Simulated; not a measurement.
A set of 12 reactions (ligand exchange), with CCSD(T)/CBS values in kJ/mol:

| reaction | ΔE |
| --- | --- |
| `C[Se][Ge]([CH3])([F])[Cl]` + H–F → `[CH3][Ge]([F])([F])[Cl]` + `C[SeH]` | -1.4 |
| `BC1=CC1F` + `[F][Al]([F])[SH]` → `B[S][Al]([F])[F]` + `FC1C=C1` | -57.3 |
| `[SiH3][CH2][InH2]` + `O[Si]1(O)CO1` → `O[Si]1(O[SiH3])CO1` + `[CH3][InH2]` | -90.0 |
| `O[SiH](O)S[SiH3]` + `OC(O)=[Se]` → `OC(=[Se])O[SiH3]` + `O[SiH](O)S` | -20.5 |
| `[F][Sb]([SiH3])[SiH3]` + HBr → `[SiH3]Br` + `[F][SbH][SiH3]` | -54.6 |
| `[SiH3]B1OCO1` + `C=NCO` → `C=NCO[SiH3]` + `B1OCO1` | -107.0 |
| `CC[SiH2]S` + `OCO` → `OCO[SiH2]S` + `CC` | -102.8 |
| `CB(Cl)CF` + `O[SiH3]` → `CB(Cl)O[SiH3]` + `CF` | -138.8 |
| `O[SiH2]N[SiH3]` + H₂S → `[SiH3]N[SiH2]S` + H₂O | 36.9 |
| `[NH2][Al]([NH2])[Br]` + NH₃ → `[NH2][Al]([NH2])[NH2]` + HBr | 90.4 |
| `[CH3][Ga]([F])[SH]` + H–F → `[CH3][Ga]([F])[F]` + H₂S | 7.5 |
| `C#C[SiH2][AlH2]` + `NCN` → `NC[NH][AlH2]` + `C#C[SiH3]` | -99.1 |

Gas-phase electronic energies from the program, PBE0-D4/def2-TZVP geometries. CBS: MP2 limit from def2 TZ/QZ plus the TZ coupled-cluster correction, frozen cores. This one scheme is used for every species. DFT in def2-TZVPP. B3LYP here is the variant with VWN-RPA as its local correlation; programs differ in this. def2 core potentials past Kr. For Br, Ga, Ge, In, Sb, Se outer-core shells are correlated without core-valence functions, which leaves a few kJ/mol of doubt a bond. Scalar relativity is left out up to krypton. Each species was taken in one conformer, which may not be the lowest. Close contacts that the SMILES don't draw, and that count in the energies: H···Al 1.92 Å in `B[S][Al]([F])[F]`.

(1) Give the mean, mean absolute and largest difference (level minus CCSD(T)/CBS, kJ/mol) for: r2SCAN-D4, ωB97X-V, ωB97M-V, B2PLYP, PBE, r2SCAN, PBE0, B3LYP, HF/def2-TZVPP, CCSD(T)/def2-TZVPP, HF/def2-QZVPP, HF/CBS(def2), MP2/CBS(def2), CCSD/CBS(def2). (An estimate is asked.)

The largest T1 diagnostic in the set is 0.016, for `OC(=[Se])O[SiH3]` (customary mark 0.02).

CCSD(T)/CBS is a level of theory with its own doubt, and the functionals carry their triple-zeta basis error, so these figures describe this set and don't rank the functionals.

Answers

(1) Computed: 
| level | mean | mean absolute | largest |
| --- | --- | --- | --- |
| r2SCAN-D4 | 0.4 | 3.7 | -10.7 |
| ωB97X-V | -1.2 | 4.8 | -15.2 |
| ωB97M-V | -1.4 | 3.8 | -10.5 |
| B2PLYP | -3.0 | 6.2 | -15.1 |
| PBE | 6.6 | 9.8 | 20.5 |
| r2SCAN | 0.2 | 4.2 | -13.5 |
| PBE0 | 4.9 | 7.2 | 15.9 |
| B3LYP | -2.0 | 7.3 | -20.8 |
| HF/def2-TZVPP | -8.4 | 17.4 | -35.2 |
| CCSD(T)/def2-TZVPP | -1.0 | 2.5 | -7.6 |
| HF/def2-QZVPP | -9.7 | 18.4 | -38.2 |
| HF/CBS(def2) | -9.9 | 18.6 | -38.6 |
| MP2/CBS(def2) | -0.7 | 3.8 | 9.0 |
| CCSD/CBS(def2) | -1.0 | 2.2 | 4.4 |

Wall-clock times of runs on species here (2 to 12 atoms): PBE0-D4/def2-TZVPP single point (45 runs), 0.15 to 8.5 s each on 2 to 4 threads, plus one NVIDIA H100 GPU for 2 of the runs; B97M-V/def2-TZVPP single point (37 runs), 0.45 to 23 s each on 2 to 4 threads, plus one NVIDIA H100 GPU for one of the runs; MP2/def2-QZVPP single point (36 runs), 3.6 to 40 s each on 2 to 4 threads, plus one NVIDIA H100 GPU for 3 of the runs; PBE0-D4/def2-TZVP vibrational analysis (36 runs), 0.8 s to 6 min each on 2 to 4 threads. They ran on various AMD EPYC, Arm Neoverse and Intel Xeon processors (where recorded). Some hosts and some GPUs were shared, so the times are rough. The program was a development build.
